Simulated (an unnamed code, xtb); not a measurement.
System: sum formula AlH₂Br, net charge 0, singlet state. SMILES: [AlH2][Br]

Atoms: Al1, Br2, H3, H4. Bonds: Al1-Br2, Al1-H3, Al1-H4.

Optimised bond lengths (Å) and angles (degrees) at several levels: GFN1-xTB with xtb; GFN2-xTB with xtb; PBE/def2-TZVP with the unnamed code; r2SCAN/def2-TZVP with the unnamed code; wB97X-V/def2-TZVP with the unnamed code.

```csv
coordinate,GFN1-xTB,GFN2-xTB,PBE/def2-TZVP,r2SCAN/def2-TZVP,wB97X-V/def2-TZVP
Al1-Br2,2.291,2.241,2.273,(withheld),2.254
Al1-H3,1.518,1.533,1.586,(withheld),1.572
Br2-Al1-H3,116.7,120.9,117.5,(withheld),117.6
H3-Al1-H4,126.6,118.3,125.0,(withheld),124.7
```

Q: What belongs in the gaps?

A: 
- Al1-Br2, r2SCAN/def2-TZVP: 2.257
- Al1-H3, r2SCAN/def2-TZVP: 1.575
- Br2-Al1-H3, r2SCAN/def2-TZVP: 117.7
- H3-Al1-H4, r2SCAN/def2-TZVP: 124.7
